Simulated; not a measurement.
Reaction (formal hydrolysis of a Ge–Zn bond): `[F][Zn][GeH]1[CH2][SiH2]1` + H₂O → `[OH][GeH]1[CH2][SiH2]1` + `[F][ZnH]`

Isolated molecules relaxed with PBE0-D4/def2-TZVP; ΔE leaves out vibrations. CCSD(T)/CBS adds triple-zeta CCSD(T) − MP2 to the extrapolated MP2 energy (def2 sets, frozen cores). This one scheme is used for every species. DFT in def2-TZVPP. For Ge outer-core shells are correlated without core-valence functions, which leaves a few kJ/mol of doubt a bond. Scalar relativity is left out up to krypton. Each species was taken in one conformer, which may not be the lowest.

CCSD(T)/CBS gives +16.0 kcal/mol.

Task: Another level gave +12.6 kcal/mol. Which?
A. MP2/def2-TZVPP
B. HF/def2-TZVPP
C. ωB97M-V/def2-TZVPP
D. PBE0-D4/def2-TZVPP

Result: C. ωB97M-V 12.6, MP2/def2-TZVPP 14.0, HF/def2-TZVPP 10.3, PBE0-D4 15.0 kcal/mol.

Largest T1 diagnostic among the species: 0.018.

In def2-TZVPP, CCSD(T) changes the Hartree–Fock value by +2.5 kcal/mol (the triples alone add +0.2 kcal/mol) and MP2 by +3.7 kcal/mol.

Wall-clock times of runs on species here: CCSD(T)/def2-TZVPP single point (2 runs), 0.3 to 39 s each. They ran on 2 to 4 threads of Intel Xeon 6975P-C (where recorded). Some shared hosts; development build.
